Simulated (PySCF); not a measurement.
These are PBE-D3(BJ)/def2-TZVP // B3LYP-D3(BJ)/def2-TZVP (PySCF) values and carry that method's errors. Isolated molecules, 0 K electronic values unless said otherwise. One relaxed conformer stands for a flexible species; it need not be the lowest. Delta-SCF ions had no search for a lower state. Excitations are Tamm–Dancoff values on a coarser integration grid. The basis has no diffuse functions, so Rydberg states are missing or too high.

Reference species (SMILES): `COC1CC1` (C–O–C–C torsion 83°) (neutral, multiplicity 1).

```json
{
  "T1 excitation (TDA)": "6.30 eV",
  "vertical ionisation energy (Delta-SCF)": "9.05 eV",
  "HOMO–LUMO gap": "6.42 eV"
}
```

Changed species: `CSC1CC1` (C–S–C–C torsion 76°) (X = methylthio; the reference has X = methoxy).

Question: What does the change do to the T1 excitation (TDA), vertical ionisation energy (Delta-SCF) and HOMO–LUMO gap?

Answer: the T1 excitation (TDA) drops by 1.57 eV, to 4.73 eV; the vertical ionisation energy (Delta-SCF) drops by 0.81 eV, to 8.24 eV; the HOMO–LUMO gap falls by 1.39 eV, to 5.03 eV.
